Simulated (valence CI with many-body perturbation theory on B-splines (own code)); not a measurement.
At44+: magnetic and hyperfine properties of the levels

Computed by valence CI with perturbative core correlation (CI+MBPT): five valence electrons over a frozen Dirac-Fock core [Kr], radial functions for each j: 7 s, 7 p, 8 d, 6 f, 4 g, 1 h, with the one-electron correlation potential Σ1, the two-electron term Σ2, the three-electron term Σ3, Breit, model QED; selected CI, second order for the rest (own B-spline code, finite nucleus).

No measured spectrum was set against this ion. As an estimate, large intervals hold to a few tenths of a per cent, small ones and those within an open d or f shell to about a per cent. Only levels of the ground parity were solved; by the run's estimate the other parity begins above the list, which can be wrong where configurations are misplaced.

A/g_I is the dipole constant over the nuclear g factor μ/I (μ in nuclear magnetons, uniformly magnetised nucleus), B/Q the quadrupole constant per barn. Both hold the static response of the core; the bare values leave it out. Large factors of s and p1/2 electrons are usually good to 5 to 10 %; those of open d and f shells near neutrality can be off by tens of per cent, and small factors of p3/2, d and f electrons come from cancelling terms and can be off by a factor of two or in sign, in half-filled shells by more. B is blank for J = 1/2, where it vanishes, and for nearly pure S terms. Energies count from the lowest level.

Levels are named by their leading jj configuration (3d3/2^4 stands for four electrons in 3d with j = 3/2), which in mixed levels can hold well under half, so a name can repeat and another be missing. Letters in brackets count levels of one name in rising energy.

| Level | E (eV) | g | A/g_I (MHz) | A/g_I bare | B/Q (MHz/b) | B/Q bare |
| --- | --- | --- | --- | --- | --- | --- |
| (4d3/2^4 4d5/2) J=5/2 | 0.00 | 1.271 | 15600 | 16400 | 32900 | 31700 |
| (4d3/2^3 4d5/2^2) J=5/2 [a] | 31.28 | 1.337 | 8610 | 9660 | 11600 | 11100 |
| (4d3/2^3 4d5/2^2) J=7/2 [a] | 36.80 | 1.169 | 18600 | 19000 | 38700 | 37400 |
| (4d3/2^3 4d5/2^2) J=3/2 [a] | 37.53 | 1.147 | 24400 | 24700 | 29800 | 28800 |
| (4d3/2^3 4d5/2^2) J=11/2 | 37.97 | 1.101 | 24900 | 25000 | -2980 | -3120 |
| (4d3/2^3 4d5/2^2) J=9/2 | 40.14 | 1.135 | 22000 | 22200 | 36900 | 35600 |
| (4d3/2^3 4d5/2^2) J=5/2 [b] | 41.76 | 1.128 | 23000 | 23200 | -2600 | -2460 |
| (4d3/2^3 4d5/2^2) J=1/2 | 43.39 | 1.763 | -15000 | -12200 |  |  |
| (4d3/2^3 4d5/2^2) J=7/2 [b] | 43.74 | 1.068 | 27500 | 27500 | -42500 | -41100 |
| (4d3/2^3 4d5/2^2) J=3/2 [b] | 51.81 | 0.800 | 44300 | 43200 | -39600 | -38300 |
| (4d3/2^2 4d5/2^3) J=5/2 [a] | 67.57 | 1.324 | 6040 | 7030 | 1910 | 1860 |
| (4d3/2^2 4d5/2^3) J=7/2 [a] | 71.74 | 1.213 | 15900 | 16400 | -1410 | -1370 |
| (4d3/2^2 4d5/2^3) J=11/2 | 72.47 | 1.094 | 24200 | 24300 | 520 | 521 |
| (4d3/2^2 4d5/2^3) J=9/2 [a] | 73.16 | 1.145 | 20700 | 21000 | -3280 | -3180 |
| (4d3/2^2 4d5/2^3) J=1/2 [a] | 74.85 | 0.447 | 72500 | 69900 |  |  |
| (4d3/2^2 4d5/2^3) J=13/2 | 75.30 | 1.071 | 26200 | 26200 | -13.0 | 4.12 |
| (4d3/2^2 4d5/2^3) J=3/2 [a] | 75.87 | 1.167 | 20100 | 20400 | 571 | 525 |
| (4d3/2^2 4d5/2^3) J=5/2 [b] | 76.28 | 1.020 | 29600 | 29300 | -3470 | -3320 |
| (4d3/2^2 4d5/2^3) J=9/2 [b] | 79.19 | 1.106 | 23600 | 23700 | 862 | 836 |
| (4d3/2^2 4d5/2^3) J=7/2 [b] | 80.10 | 0.986 | 32400 | 32000 | -1540 | -1490 |
| (4d3/2^2 4d5/2^3) J=5/2 [c] | 80.75 | 1.053 | 27200 | 27100 | 3100 | 2960 |
| (4d3/2^2 4d5/2^3) J=3/2 [b] | 80.93 | 0.862 | 40600 | 39700 | 2750 | 2710 |
| (4d3/2^2 4d5/2^3) J=1/2 [b] | 83.73 | 1.755 | -20200 | -17500 |  |  |
| (4d3/2^2 4d5/2^3) J=7/2 [c] | 84.15 | 1.033 | 29200 | 29000 | 1450 | 1400 |
| (4d3/2^2 4d5/2^3) J=9/2 [c] | 88.07 | 1.104 | 23700 | 23800 | 9950 | 9650 |
| (4d3/2^2 4d5/2^3) J=3/2 [c] | 94.46 | 1.184 | 18500 | 19000 | -8210 | -7970 |
| (4d3/2^2 4d5/2^3) J=5/2 [d] | 96.52 | 1.183 | 18400 | 18900 | 7310 | 7090 |
| (4d3/2 4d5/2^4) J=5/2 [a] | 108.90 | 1.246 | 10500 | 11200 | -14100 | -13500 |
| (4d3/2 4d5/2^4) J=7/2 [a] | 113.26 | 1.186 | 18000 | 18400 | -43000 | -41500 |
| (4d3/2 4d5/2^4) J=3/2 [a] | 114.47 | 1.005 | 27100 | 26800 | -31100 | -30100 |
| (4d3/2 4d5/2^4) J=11/2 | 114.53 | 1.074 | 25400 | 25400 | 2550 | 2720 |
| (4d3/2 4d5/2^4) J=9/2 | 117.34 | 1.117 | 22300 | 22500 | -44400 | -42900 |
| (4d3/2 4d5/2^4) J=5/2 [b] | 119.35 | 1.110 | 22800 | 23000 | 7040 | 6800 |
| (4d3/2 4d5/2^4) J=7/2 [b] | 120.86 | 1.019 | 28800 | 28500 | 48300 | 46700 |
| (4d3/2 4d5/2^4) J=1/2 | 123.73 | 1.348 | -8280 | -7240 |  |  |
| (4d3/2 4d5/2^4) J=3/2 [b] | 131.45 | 0.859 | 43300 | 42400 | 45800 | 44300 |
| (4d5/2^5) J=5/2 | 154.10 | 1.159 | 17700 | 18000 | -43700 | -42100 |

Time and hardware: the run behind this took 6.8 min (wall time) on one thread of Intel Xeon Platinum 8259CL (Skylake/Cascade Lake). The host was shared, so the time is rough.
